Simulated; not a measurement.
Problem. All-electron calculation, scalar-relativistic Kohn-Sham, LDA (Slater exchange, Perdew-Wang correlation), spin-polarised, spherical densities, finite nucleus; open shells are filled with parallel spins first (spin-orbit coupling, left out, can overturn this in heavy ions); Fermi nuclear charge, rms radius of each element as measured or else 0.836 A^(1/3) + 0.57 fm. Program: a radial shooting solver on a logarithmic mesh with Libxc functionals. Response by self-consistent Sternheimer equations with the Hartree and adiabatic LDA kernel, the relativistic mass of each level held fixed and spin-orbit coupling left out. For heavy and open-shell atoms this level of theory can miss by tens of per cent. Rank Db2+, S+, Db, Ag+, Ar, Ra, Nd3+ (NIST ground configurations) by static dipole polarisability, largest first.

Solution. Ra 218.4, Db 75.78, Db2+ 22.90, Ar 12.03, S+ 10.99, Ag+ 10.74, Nd3+ 6.992 bohr^3.

Cost: 7 timed runs behind this took 0.6 to 3.5 s of wall time each (median 2.1 s), on one thread (processor not recorded).
